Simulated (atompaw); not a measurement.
# Building the PAW (atompaw) potential for K (Z = 19) (PBE, scalar-relativistic).

```
Element                 : potassium
Generator               : atompaw 4.2.0.5
Type                    : PAW
Functional              : PBE
Relativity              : scalar-relativistic
Frozen core             : [Ne]
Valence charge          : 9
Reference configuration : 3s2 3p6 3d0 4s0 4p0 (charge +1)
Partial waves           : 3s (bound): rc 1.75 bohr; 4s (bound, empty): rc 2.62 bohr; 3p (bound): rc 1.95 bohr; 4p (bound, empty): rc 3.00 bohr; 3d (bound, empty): rc 3.00 bohr; 3d channel at 0.85 Ry: rc 3.00 bohr
Local potential         : ultrasoft scheme with l = 3 at 0.5 Ry, radius 2.90 bohr
Core correction         : smooth core density matched at 2.20 bohr
Augmentation charge     : gaussian compensation charge, radius 2.50 bohr; PAW radius 3.00 bohr; waves and projectors: custom polynom2 7 10 vanderbiltortho
```

All-electron outer shells of the reference configuration (PBE, scalar-relativistic, ld1.x):

| shell | level (eV) | outermost node (bohr) | outermost maximum (bohr) |
| --- | --- | --- | --- |
| 2p | -286.28 | – | 0.26 |
| 3s | -41.45 | 0.48 | 1.08 |
| 3p | -24.88 | 0.45 | 1.15 |
| 4s | -6.22 | 1.56 | 3.51 |
| 3d | -3.81 | – | 1.76 |
| 4p | -3.75 | 1.81 | 4.34 |

What the tests gave:

- Cutoffs needed: 18 Ry and 25 Ry (the cutoffs (Ry, on a coarse ladder) from which the occupation-weighted sum of valence levels, in a spherical-Bessel basis at the reference potential, stays within 10 and 1 mRy of its value at 400 Ry)
- Ghost test: no extra level below or beside the all-electron valence levels (s, p, d, f tested) (spherical-Bessel basis up to 400 Ry, 20 bohr box)
- Lowest eigenvalue of the overlap operator: 0.41 (s channel)
- Overlap eigenvalues printed by atompaw (projector basis): 0.34, 0.647, 2.86, 101, 360, 4.87e+03
- Share of each valence orbital outside the PAW sphere: 3s 0 %, 4s 77 %, 3p 2 %, 4p 90 %, 3d 42 %

Generation and tests took about 2.2 s on one core of a shared server CPU.
